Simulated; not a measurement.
Species: Kr I. Configuration: [Kr]. All-electron calculation, Dirac Kohn-Sham, PBE, spin-unpolarised, spherical densities, point nucleus. Program: a radial shooting solver on a logarithmic mesh with Libxc functionals.

Spin-orbit splittings of the eigenvalues, e(l+1/2) - e(l-1/2), with zeta = 2 splitting/(2l+1) and mean radii in bohr:

| shell | occ. | splitting (eV) | zeta (eV) | <r> j=l-1/2 | <r> j=l+1/2 |
|---|---|---|---|---|---|
| 2p | 6 | 53.83 | 35.89 | 0.1573 | 0.1613 |
| 3p | 6 | 7.916 | 5.277 | 0.5335 | 0.5439 |
| 3d | 10 | 1.302 | 0.5209 | 0.5536 | 0.5575 |
| 4p | 6 | 0.6362 | 0.4241 | 1.914 | 1.962 |

Run time: the calculation behind this needed 0.13 s on one thread (processor not recorded).
